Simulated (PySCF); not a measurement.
Isomers of C5H8OSi and their computed core-level spectra.

Computed, not measured: delta-SCF UKS SCAN, pcX-2 on the ionised atom, pcseg-1 elsewhere, spin-free X2C (PySCF 2.14.0). Geometries: PBE0-D3(BJ)/def2-SVP; isolated species, one conformer each.

Line lists (1s up to Mg, 2p3/2 beyond; areas count atoms within a level, one atom standing for each set equivalent by bonding):
1. C 1s: 289.73 (area 1), 289.80 (area 1), 290.61 (area 1), 291.86 (area 1), 292.06 (area 1) eV; O 1s: 538.30 eV; Si 2p3/2: 107.50 eV
2. C 1s: 289.11 (area 1), 289.61 (area 1), 290.55 (area 1), 292.03 (area 1), 292.53 (area 1) eV; O 1s: 539.07 eV; Si 2p3/2: 106.34 eV
3. C 1s: 289.58 (area 1), 289.72 (area 1), 290.15 (area 1), 291.03 (area 1), 291.58 (area 1) eV; O 1s: 538.50 eV; Si 2p3/2: 107.75 eV
4. C 1s: 289.93 (area 1), 290.17 (area 1), 290.75 (area 1), 291.24 (area 1), 292.56 (area 1) eV; O 1s: 538.23 eV; Si 2p3/2: 107.58 eV
5. C 1s: 290.06 (area 1), 290.28 (area 1), 290.67 (area 1), 291.27 (area 1), 291.61 (area 1) eV; O 1s: 539.69 eV; Si 2p3/2: 106.62 eV
6. C 1s: 289.67 (area 1), 289.89 (area 1), 290.57 (area 1), 291.36 (area 1), 291.77 (area 1) eV; O 1s: 538.58 eV; Si 2p3/2: 107.76 eV

Structures:
A. `[SiH3]OC1=CC=CC1`
B. `[SiH3]Cc1ccco1`
C. `C1=C(OC)C=C[SiH2]1`
D. `CC#C/C=C/O[SiH3]`
E. `C#CC(=C)CO[SiH3]`
F. `C=CO[SiH2]C#CC`

Task: Which list belongs to which compound?

Result: 
- 1 = F: another candidate has the same counts of sites, so positions decide. C 1s: 289.73 alkyne carbon, 289.80 terminal =CH2 carbon, 290.61 alkyne carbon, 291.86 propargylic carbon, 292.06 vinylic carbon bearing oxygen; O 1s: 538.30 silyl ether oxygen; Si 2p3/2: 107.50 oxygen-bound silicon.
- 2 = C: another candidate has the same counts of sites, so positions decide. C 1s: 289.11 alkene CH carbon, 289.61 alkene CH carbon, 290.55 alkene CH carbon, 292.03 vinylic carbon bearing oxygen, 292.53 methoxy carbon; O 1s: 539.07 ether oxygen; Si 2p3/2: 106.34 SiH2 silicon.
- 3 = A: another candidate has the same counts of sites, so positions decide. C 1s: 289.58 alkene CH carbon, 289.72 alkene CH carbon, 290.15 alkene CH carbon, 291.03 allylic carbon, 291.58 vinylic carbon bearing oxygen; O 1s: 538.50 silyl ether oxygen; Si 2p3/2: 107.75 oxygen-bound silicon.
- 4 = E: another candidate has the same counts of sites, so positions decide. C 1s: 289.93 terminal =CH2 carbon, 290.17 terminal alkyne carbon, 290.75 alkyne carbon, 291.24 fully substituted alkene carbon, 292.56 sp3 carbon bound to oxygen; O 1s: 538.23 silyl ether oxygen; Si 2p3/2: 107.58 oxygen-bound silicon.
- 5 = B: another candidate has the same counts of sites, so positions decide. C 1s: 290.06 aromatic CH carbon, 290.28 aromatic CH carbon, 290.67 sp3 carbon bound to silicon, 291.27 aromatic CH next to a ring oxygen, 291.61 substituted aromatic carbon; O 1s: 539.69 furan-type oxygen; Si 2p3/2: 106.62 SiH3 silicon.
- 6 = D: another candidate has the same counts of sites, so positions decide. C 1s: 289.67 alkyne carbon, 289.89 alkyne carbon, 290.57 alkene CH carbon, 291.36 propargylic carbon, 291.77 vinylic carbon bearing oxygen; O 1s: 538.58 silyl ether oxygen; Si 2p3/2: 107.76 oxygen-bound silicon.

For 2p shells one spin-free hole was relaxed; a mean-field spin–orbit operator and the ground-state splitting of the three 2p orbitals were then diagonalised within the shell. The shell's mean is (2 × 2p3/2 + 2p1/2)/3, and the degeneracies 2j + 1 give areas of 2:1. 10 of these hole states are spin-contaminated (⟨S²⟩ up to 0.93, against 0.75; counted from 0.85) and less certain.

Time and hardware: 6 timed runs behind this (inputs of 15 atoms) needed 74 s to 3.8 min of wall time each (median 3.5 min), on one thread of Arm Neoverse V2 or Intel Xeon at 2.5 GHz. The hosts were shared with other jobs.
